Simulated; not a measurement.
The numbers below are computed, except where a source is named.
Es LXIV, 36 electrons, occupied as [Kr] (the NIST ground configuration). Code: a radial shooting solver on a logarithmic mesh with Libxc functionals. Model: scalar-relativistic Kohn-Sham, SCAN, spin-polarised, spherical densities, finite nucleus; meta-GGA in the generalised Kohn-Sham scheme; Fermi nuclear charge, rms radius 5.85 fm (estimated from 0.836 A^(1/3) + 0.57 fm).

Unscreened Slater integrals over Kohn-Sham orbitals (hartree). They are taken over the spin-up orbitals.

\begin{tabular}{lr}
integral & value \\ \hline
F0(4p,4p) & 3.2598 \\
F2(4p,4p) & 1.6843 \\
F0(4p,4s) & 3.3432 \\
G1(4p,4s) & 2.2194 \\
F0(4p,3d) & 4.1136 \\
F2(4p,3d) & 1.2194 \\
G1(4p,3d) & 0.39236 \\
G3(4p,3d) & 0.40116 \\
F0(4p,3p) & 4.0495 \\
F2(4p,3p) & 1.2948 \\
G0(4p,3p) & 0.35731 \\
G2(4p,3p) & 0.42613 \\
F0(4s,4s) & 3.4384 \\
F0(4s,3d) & 4.2758 \\
G2(4s,3d) & 0.43261 \\
F0(4s,3p) & 4.2056 \\
G1(4s,3p) & 0.44324 \\
F0(3d,3d) & 7.3422 \\
F2(3d,3d) & 3.7693 \\
F4(3d,3d) & 2.4321 \\
F0(3d,3p) & 6.8932 \\
F2(3d,3p) & 3.3140 \\
G1(3d,3p) & 3.6096 \\
G3(3d,3p) & 2.3943 \\
F0(3p,3p) & 6.6424 \\
F2(3p,3p) & 3.3018 \\
\end{tabular}

The run behind this took 0.23 s of wall time on one thread (processor not recorded).
